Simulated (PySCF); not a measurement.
C$_{3}$H$_{7}$ (SMILES [CH2]CC), doublet, geometry from GFN2-xTB; CCSD/3-21G run with PySCF.

This input is right and runs as meant.

Here is a job for PySCF.
```python
from pyscf import gto, scf, cc

mol = gto.Mole()
mol.atom = '''
C 
C  1 1.471681
C  1 1.544814 2 111.889869
H  1 1.093845 2 110.167283 3 -119.758830
H  1 1.092810 4 108.672541 2 120.932731
H  3 1.087449 1 110.078571 5 58.727016
H  2 1.072705 1 120.649426 5 32.207564
H  2 1.072841 7 118.180759 1 -169.475524
H  3 1.087134 6 108.857079 1 -120.910222
H  3 1.087145 9 108.572112 6 118.369960
'''
mol.basis = '3-21g'
mol.spin = 1
mol.verbose = 4
mol.build()

mf = scf.UHF(mol)
mf.kernel()

mycc = cc.CCSD(mf)
mycc.kernel()
print('E(CCSD) = %.10f' % mycc.e_tot)
```

It converges to -117.28164 Eh.

Edit:
```diff
 mf = scf.UHF(mol)
-mf.kernel()
```

### Question
Predict the outcome of the edited job.

### Answer
The SCF wasn't run ahead of the correlated step. The program accepts it and gives the same energy as the correct input, -117.28164 Eh, so here the slip does no harm.

Edit:
```diff
 mf = scf.UHF(mol)
-mf.kernel()
+mf.kernel
+print('E =', mf.e_tot)
```

### Question
What does the program do after this edit?

### Answer
mf.kernel was named but not called. The script prints E = 0, as no SCF has run by then; the correlated step runs the SCF itself and ends at -117.28164 Eh, so the printed SCF energy alone is wrong.

Edit:
```diff
 mol.spin = 1
+mol.max_memory = 4
 mol.build()
```

### Question
What does the program do after this edit?

### Answer
max_memory was typed in GB, but PySCF reads MB. The program accepts it and gives the same energy as the correct input, -117.28164 Eh, so here the slip does no harm.

Edit:
```diff
 H  2 1.072705 1 120.649426 5 32.207564
-H  2 1.072841 7 118.180759 1 -169.475524
+H  2 118.180759 7 1.072841 1 -169.475524
 H  3 1.087134 6 108.857079 1 -120.910222
```

### Question
Predict the outcome of the edited job.

### Answer
Distance and angle are swapped in row 8. The run ends without an error, but with the wrong result: -117.11964 Eh against -117.28164 Eh for the correct input (101.7 kcal/mol). Signs: nuclear repulsion 69.80 Eh in place of 76.28 Eh; <S^2> 1.77 in place of 0.76.
